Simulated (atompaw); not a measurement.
## PBE PAW (atompaw) dataset for Eu (Z = 63), scalar-relativistic all-electron reference.

```json
{
 "Element": "europium",
 "Generator": "atompaw 4.2.0.5",
 "Type": "PAW",
 "Functional": "PBE",
 "Relativity": "scalar-relativistic",
 "Frozen core": "[Xe] 4f6",
 "Valence charge": "3",
 "Reference configuration": "5d1 6s2 6p0",
 "Partial waves": "6s (bound): rc 3.00 bohr; 6s channel at 1.65 Ry: rc 3.00 bohr; 6p (bound, empty): rc 3.00 bohr; 6p channel at 3 Ry: rc 3.00 bohr; 5d (bound): rc 3.00 bohr; 5d channel at 0.2 Ry: rc 3.00 bohr",
 "Local potential": "troulliermartins scheme with l = 3 at 0 Ry, radius 2.20 bohr",
 "Core correction": "smooth core density matched at 1.80 bohr",
 "Augmentation charge": "gaussian compensation charge, radius 2.90 bohr; PAW radius 3.00 bohr; waves and projectors: custom rrkj gramschmidtortho"
}
```

All-electron outer shells of the reference configuration (PBE, scalar-relativistic, ld1.x):

```json
{"shell": "5p", "level (eV)": "-26.63", "outermost node (bohr)": "0.72", "outermost maximum (bohr)": "1.38"}
{"shell": "4f", "level (eV)": "-8.36", "outermost node (bohr)": "–", "outermost maximum (bohr)": "0.59"}
{"shell": "6s", "level (eV)": "-4.06", "outermost node (bohr)": "1.63", "outermost maximum (bohr)": "3.43"}
{"shell": "5d", "level (eV)": "-2.64", "outermost node (bohr)": "0.81", "outermost maximum (bohr)": "1.98"}
{"shell": "6p", "level (eV)": "-1.33", "outermost node (bohr)": "1.96", "outermost maximum (bohr)": "4.63"}
```

(1) Does this generation succeed?

Answers

(1) No. atompaw 4.2.0.5 stopped with "atompaw: The overlap operator has at least one negative eigenvalue!": the overlap operator built from these waves and projectors is not positive definite.

The atompaw run behind this lasted 17 s of wall time on one thread (processor not recorded).
